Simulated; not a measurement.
Consider the formal exchange of groups at a C–O bond: `CC(C)O[SiH]` + `[AlH2][Cl]` → `C[CH](C)[AlH][Cl]` + `O[SiH]`.

Calculated with an electronic-structure code (gas phase, PBE0-D4/def2-TZVP geometries, no zero-point term in ΔE). CCSD(T)/CBS adds triple-zeta CCSD(T) − MP2 to the extrapolated MP2 energy (def2 sets, frozen cores). This one scheme is used for every species. Functionals use def2-TZVPP. HSE06 is defined as in plane-wave codes. One conformer a species, not always the lowest.

(1) Is it downhill or uphill in electronic energy at CCSD(T)/CBS, and by how much? (Estimate.)

(2) What do these levels give: revPBE-D4, B97M-V, r2SCAN0, HSE06, HF/def2-SVP, MP2/def2-QZVPP? (Estimate.)

Largest T1 diagnostic among the species: 0.016.

## Answers

(1) Computed: Downhill: ΔE = -0.46 eV.

(2) The calculation gave: revPBE-D4 -0.43, B97M-V -0.32, r2SCAN0 -0.45, HSE06 -0.47, HF/def2-SVP -0.20, MP2/def2-QZVPP -0.51 eV.

At CCSD(T), def2-SVP lies +0.20 eV from the extrapolated value and def2-TZVPP +0.03 eV. In def2-TZVPP, CCSD(T) changes the Hartree–Fock value by −0.15 eV (the triples alone add −0.00 eV) and MP2 changes it by −0.22 eV.

Wall-clock times of runs on species here (4 to 13 atoms): revPBE-D4/def2-TZVPP single point (4 runs), 0.3 to 2.5 s each; PBE0-D4/def2-TZVP vibrational analysis (4 runs), 2.9 s to 3.2 min each. They ran on 4 threads of Arm Neoverse V1 or Arm Neoverse V2 (where recorded). Some hosts were shared, and the program was a development build.
